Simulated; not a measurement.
The numbers below are computed, except where a source is named.
Coulomb parameter of the 6d shell of neutral darmstadtium in the model configuration [Rn] 5f14 6d8.5 7s1.5, as a second difference U = [E(n + 0.5) + E(n - 0.5) - 2 E(n)] / (0.5)^2 with all orbitals relaxed. "Bare": the charge of the atom changes with n. "Screened": the 7s shell takes up the change at fixed total charge, which measures U(6d,6d) + U(7s,7s) - 2 U(6d,7s). Level of theory: Dirac Kohn-Sham, PBE, spin-unpolarised, spherical densities, point nucleus; open shells are shared between the two j in proportion to 2j + 1 (a radial shooting solver on a logarithmic mesh with Libxc functionals).

| case | configuration | E - E(n) (eV) |
|---|---|---|
| start | [Rn] 5f14 6d8.5 7s1.5 | 0.000 |
| bare +0.5 | [Rn] 5f14 6d9 7s1.5 | -2.074 |
| bare -0.5 | [Rn] 5f14 6d8 7s1.5 | 4.253 |
| screened +0.5 | [Rn] 5f14 6d9 7s1 | 1.122 |
| screened -0.5 | [Rn] 5f14 6d8 7s2 | -1.027 |

U(bare) = 8.718 eV, U(screened by 7s) = 0.379 eV. The step up makes a negative ion, whose loosely bound charge lowers the bare value.

Cost: 5 timed runs behind this took 0.31 to 0.33 s of wall time each (median 0.31 s), on one thread (processor not recorded).
